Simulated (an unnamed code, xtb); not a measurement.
**Isomers of CBLiMg in order of energy**

3 gas-phase structures of CBLiMg, found in a search over its isomers (lower ones may exist). Each was relaxed with GFN2-xTB:

A. a singlet given by its coordinates
B. a singlet given by its coordinates
C. `[Li][Mg][C]#B`, a singlet

B (Å):

```xyz
4

C    -1.7336    1.4790    1.9832
B    -0.9935    2.2535    2.8478
Li   -2.3650    2.3689    0.4700
Mg   -0.9751    0.4523    3.7798
```

Close contacts (Å): C1–B2 1.38, C1–Li3 1.87, C1–Mg4 2.20, B2–Li3 2.75, B2–Mg4 2.03.

A (Å):

```xyz
4

C     0.3631    0.2416    0.1210
B     0.9155   -0.6078    1.0228
Li   -0.8873   -1.2034    1.4033
Mg    0.9015    1.6395   -1.1983
```

Close contacts (Å): C1–B2 1.36, C1–Li3 2.30, C1–Mg4 2.00, B2–Li3 1.94.

Q: Which do you expect lowest at r2SCAN-D4/def2-SVP, and how would the others follow?

A: Calculated order at r2SCAN-D4/def2-SVP: B (0.0), A (13.7), C (70.4) kcal/mol.

Energies above the lowest of each column, in kcal/mol:

```tsv
structure	GFN2-xTB	HF/STO-3G	r2SCAN-D4/def2-SVP
B	1.4	0.0	0.0
A	0.0	5.9	13.7
C	22.2	17.0	70.4
```

r2SCAN-D4/def2-SVP puts B lowest; GFN2-xTB picks A. Some further structures that were screened fall inside this span and aren't listed. No reliable frequencies are at hand for these structures.

Programs: unnamed code, xtb 6.7.1.

Wall time of the runs with 4 atoms in the input: unnamed code (10 runs), 0.52 to 85 s each. They ran on one thread of Intel Xeon at 2.5 GHz (Skylake/Cascade Lake). Each time covers all that its run computed. The hosts were shared, and the unnamed code was a development build.
